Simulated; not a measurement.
Results of a calculation; reference values are marked as such.
No4+, 98 electrons, occupied as [Rn] 5f11.5 7s0.5 (fractional occupations, a model configuration).

Code: a radial shooting solver on a logarithmic mesh with Libxc functionals. Model: Dirac Kohn-Sham, PBE, spin-unpolarised, spherical densities, finite nucleus; open shells fill j = l - 1/2 first; Fermi nuclear charge, rms radius 5.9 fm (estimated from 0.836 A^(1/3) + 0.57 fm).

Energy parts (hartree):
part                       energy
total                 -36756.0422
kinetic                48008.5054
electron-nucleus      -97502.4653
Hartree                13319.1475
exchange-correlation    -581.2298

Orbitals (lengths in bohr, moments of r in powers of bohr; <r^-3> diverges for s and p1/2):
1s1/2: occ. 2; eigenvalue (hartree) -5494.810; <r^4> 1.109e-07; <r^2> 0.0001930
2s1/2: occ. 2; eigenvalue (hartree) -1070.502; <r^4> 0.00001418; <r^2> 0.002789
2p1/2: occ. 2; eigenvalue (hartree) -1037.937; <r^4> 7.781e-06; <r^2> 0.001866
2p3/2: occ. 4; eigenvalue (hartree) -799.5869; <r^4> 0.00001798; <r^-3> 51760; <r^2> 0.003019
3s1/2: occ. 2; eigenvalue (hartree) -280.1602; <r^4> 0.0005041; <r^2> 0.01816
3p1/2: occ. 2; eigenvalue (hartree) -264.8165; <r^4> 0.0004171; <r^2> 0.01609
3p3/2: occ. 4; eigenvalue (hartree) -208.4373; <r^4> 0.0007649; <r^-3> 13450; <r^2> 0.02209
3d3/2: occ. 4; eigenvalue (hartree) -184.3256; <r^4> 0.0004708; <r^-3> 2418; <r^2> 0.01636
3d5/2: occ. 6; eigenvalue (hartree) -173.6680; <r^4> 0.0005551; <r^-3> 1739; <r^2> 0.01792
4s1/2: occ. 2; eigenvalue (hartree) -76.81919; <r^4> 0.009739; <r^2> 0.08251
4p1/2: occ. 2; eigenvalue (hartree) -69.59469; <r^4> 0.009624; <r^2> 0.08108
4p3/2: occ. 4; eigenvalue (hartree) -54.15231; <r^4> 0.01640; <r^-3> 3757; <r^2> 0.1064
4d3/2: occ. 4; eigenvalue (hartree) -42.77651; <r^4> 0.01622; <r^-3> 648.4; <r^2> 0.1030
4d5/2: occ. 6; eigenvalue (hartree) -40.06785; <r^4> 0.01862; <r^-3> 451.7; <r^2> 0.1106
4f5/2: occ. 6; eigenvalue (hartree) -25.08005; <r^4> 0.01688; <r^-3> 118.3; <r^2> 0.09897
4f7/2: occ. 8; eigenvalue (hartree) -24.31857; <r^4> 0.01801; <r^-3> 109.0; <r^2> 0.1024
5s1/2: occ. 2; eigenvalue (hartree) -19.26245; <r^4> 0.1551; <r^2> 0.3335
5p1/2: occ. 2; eigenvalue (hartree) -16.22925; <r^4> 0.1769; <r^2> 0.3533
5p3/2: occ. 4; eigenvalue (hartree) -12.15256; <r^4> 0.3048; <r^-3> 985.7; <r^2> 0.4634
5d3/2: occ. 4; eigenvalue (hartree) -7.70969; <r^4> 0.4540; <r^-3> 147.5; <r^2> 0.5519
5d5/2: occ. 6; eigenvalue (hartree) -7.10695; <r^4> 0.5301; <r^-3> 100.7; <r^2> 0.5957
5f5/2: occ. 6; eigenvalue (hartree) -2.15643; <r^4> 2.151; <r^-3> 15.80; <r^2> 1.077
5f7/2: occ. 5.5; eigenvalue (hartree) -2.05932; <r^4> 2.408; <r^-3> 14.19; <r^2> 1.136
6s1/2: occ. 2; eigenvalue (hartree) -4.15283; <r^4> 3.364; <r^2> 1.540
6p1/2: occ. 2; eigenvalue (hartree) -3.19761; <r^4> 4.951; <r^2> 1.847
6p3/2: occ. 4; eigenvalue (hartree) -2.48632; <r^4> 9.494; <r^-3> 163.3; <r^2> 2.557
7s1/2: occ. 0.5; eigenvalue (hartree) -1.33205; <r^4> 81.21; <r^2> 7.662

The highest occupied level is 7s1/2 at -36.247 eV. Summed over all electrons, <r^2> = 46.14 bohr^2, which gives a Langevin (diamagnetic) susceptibility term of -36.5 x 10^-6 cm^3/mol.

Time and hardware: the calculation behind this took 0.22 s of wall time on one thread (processor not recorded).
